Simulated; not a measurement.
Wavefunction ladder for C₆H₁₈ClN₃Ti (`C[N](C)[Ti]([Cl])([N](C)C)[N](C)C`)

Z-matrix (Å, degrees):
```
Ti
Cl 1 2.271
N 1 1.877 2 111.6
N 1 1.877 2 111.6 3 120.0
C 1 3.026 2 122.1 3 99.7
C 1 2.819 2 93.4 3 21.4
N 1 1.877 2 111.6 3 -120.0
C 1 2.818 2 93.4 3 -98.6
C 1 3.026 2 122.1 3 -20.3
C 1 2.819 2 93.4 3 141.4
C 1 3.026 2 122.1 3 -140.3
H 5 1.100 1 123.9 2 134.8
H 5 1.090 1 82.7 2 -118.3
H 5 1.100 1 121.5 2 -11.2
H 6 1.099 1 126.0 2 149.7
H 6 1.098 1 123.3 2 -51.1
H 6 1.095 1 73.9 2 49.2
H 8 1.095 1 73.9 2 49.2
H 8 1.099 1 126.0 2 149.7
H 8 1.098 1 123.3 2 -51.1
H 9 1.100 1 121.5 2 -11.2
H 9 1.090 1 82.7 2 -118.4
H 9 1.100 1 123.9 2 134.8
H 10 1.099 1 126.0 2 149.7
H 10 1.095 1 74.0 2 49.2
H 10 1.098 1 123.3 2 -51.2
H 11 1.100 1 123.9 2 134.9
H 11 1.090 1 82.7 2 -118.3
H 11 1.100 1 121.5 2 -11.1
```

Total charge 0; spin multiplicity 1. Correlated methods include outer-core shells of Ti, which these sets cover unevenly. Scalar relativity is left out up to krypton. Geometry: relaxed with PBE0-D4/def2-TZVP. It is one conformer, not always the lowest. Frozen core, restricted reference.

```
     basis      HF (Eh)  MP2 corr.  CCSD corr.       (T)  CCSD(T) total
  def2-SVP  -1708.49524   -1.85153    -1.95185  -0.08053    -1710.52762
def2-TZVPP  -1709.21239   -2.35139    -2.42822  -0.12207    -1711.76268
def2-QZVPP  -1709.25909   -2.51649           –         –              –
```

Wall-clock times of runs on this molecule (29 atoms): PBE0-D4/def2-TZVPP single point, 3.5 s; CCSD(T)/def2-SVP single point, 9.5 s; MP2/def2-QZVPP single point, 10 s; CCSD(T)/def2-TZVPP single point, 2.4 min. They ran on one NVIDIA H100 GPU, with 11 threads of AMD EPYC 7R13. The hosts were shared, so the times are rough. The program was a development build.
